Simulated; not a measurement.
Reactions of C2H8N2Si, SMILES `NC(N)=C[SiH3]`.

Calculated with an electronic-structure code (gas phase, PBE0-D4/def2-TZVP geometries, no zero-point term in ΔE). CCSD(T)/CBS adds triple-zeta CCSD(T) − MP2 to the extrapolated MP2 energy (def2 sets, frozen cores). This one scheme is used for every species. DFT in def2-TZVPP. Each species was taken in one conformer, which may not be the lowest.

```json
{"reaction": "`NC(N)=C[SiH3]` → `C=C(N)N` + `[SiH2]`", "ωB97X-V (eV)": "2.72", "CCSD/CBS(def2) (eV)": "2.54", "B2PLYP (eV)": "2.55", "PBE0-D4 (eV)": "2.76"}
{"reaction": "`NC(N)=C[SiH3]` + H₂O → `NC(N)=CO` + SiH₄", "ωB97X-V (eV)": "1.08", "CCSD/CBS(def2) (eV)": "1.18", "B2PLYP (eV)": "1.11", "PBE0-D4 (eV)": "1.16"}
{"reaction": "`NC(N)=C[SiH3]` + H₂ → `C=C(N)N` + SiH₄", "ωB97X-V (eV)": "-0.08", "CCSD/CBS(def2) (eV)": "-0.12", "B2PLYP (eV)": "-0.12", "PBE0-D4 (eV)": "-0.02"}
{"reaction": "`NC(N)=C[SiH3]` + `[F][AlH][SH]` → `[F][AlH][S][SiH3]` + `C=C(N)N`", "ωB97X-V (eV)": "-0.44", "CCSD/CBS(def2) (eV)": "-0.48", "B2PLYP (eV)": "-0.44", "PBE0-D4 (eV)": "-0.45"}
{"reaction": "`NC(N)=C[SiH3]` + H–F → `N/C(F)=C/[SiH3]` + NH₃", "ωB97X-V (eV)": "0.23", "CCSD/CBS(def2) (eV)": "0.33", "B2PLYP (eV)": "0.24", "PBE0-D4 (eV)": "0.32"}
```

(1) Give the CCSD(T)/CBS values in the same order. (Estimate.)

Largest T1 diagnostic: 0.014, for `[SiH2]`.

Results:

(1) The program gave: 2.60, 1.19, -0.06, -0.48, 0.35 eV.

Wall-clock times of runs on species here (2 to 13 atoms): PBE0-D4/def2-TZVPP single point (12 runs), 0.05 to 4 s each; PBE0-D4/def2-TZVP relaxation (12 runs), 0.15 to 99 s each. They ran on 2 to 4 threads of various AMD EPYC, Arm Neoverse and Intel Xeon processors (where recorded). Some hosts were shared, and the program was a development build.
